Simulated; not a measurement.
Results of a calculation; reference values are marked as such.
Rf II, 103 electrons, occupied as [Rn] 5f14 6d1 7s2. Code: a radial shooting solver on a logarithmic mesh with Libxc functionals. Model: scalar-relativistic Kohn-Sham, PBEsol, spin-polarised, spherical densities, finite nucleus; open shells are filled with parallel spins first (spin-orbit coupling, left out, can overturn this in heavy ions); Fermi nuclear charge, rms radius 5.95 fm (estimated from 0.836 A^(1/3) + 0.57 fm); hard spherical wall at 4 bohr.

Unscreened Slater integrals over Kohn-Sham orbitals (eV). They are taken over the spin-up orbitals. Empty in this configuration: 7p.

integral,value
"F0(6d,6d)",12.036
"F2(6d,6d)",6.7283
"F4(6d,6d)",4.5758
"F0(6d,7s)",10.956
"G2(6d,7s)",4.5389
"F0(6d,5f)",14.611
"F2(6d,5f)",4.4636
"F4(6d,5f)",2.2649
"G1(6d,5f)",2.0966
"G3(6d,5f)",1.6590
"G5(6d,5f)",1.2728
"F0(6d,6p)",13.609
"F2(6d,6p)",6.6806
"G1(6d,6p)",7.4040
"G3(6d,6p)",4.6514
"F0(6d,7p)",10.551
"F2(6d,7p)",5.1988
"G1(6d,7p)",2.7975
"G3(6d,7p)",2.5179
"F0(7s,7s)",10.319
"F0(7s,5f)",12.648
"G3(7s,5f)",0.87133
"F0(7s,6p)",11.885
"G1(7s,6p)",1.8215
"F0(7s,7p)",9.9964
"G1(7s,7p)",5.9645
"F0(5f,5f)",26.210
"F2(5f,5f)",13.024
"F4(5f,5f)",8.5343
"F6(5f,5f)",6.2815
"F0(5f,6p)",19.405
"F2(5f,6p)",8.0843
"G2(5f,6p)",4.7771
"G4(5f,6p)",3.5859
"F0(5f,7p)",12.426
"F2(5f,7p)",3.2601
"G2(5f,7p)",1.0494
"G4(5f,7p)",0.95526
"F0(6p,6p)",16.752
"F2(6p,6p)",9.1403
"F0(6p,7p)",11.518
"F2(6p,7p)",4.3696
"G0(6p,7p)",0.99204
"G2(6p,7p)",1.4739
"F0(7p,7p)",9.7776
"F2(7p,7p)",5.4888

Derived for the open shells (J is the average intra-shell exchange parameter used in DFT+U). 6d: Racah B = F2/49 - 5 F4/441 = 0.08543 eV, C = 35 F4/441 = 0.3632 eV, C/B = 4.25, F4/F2 = 0.680, J = (F2 + F4)/14 = 0.8074 eV.

Timing: the run behind this needed 0.28 s of wall time on one thread (processor not recorded).
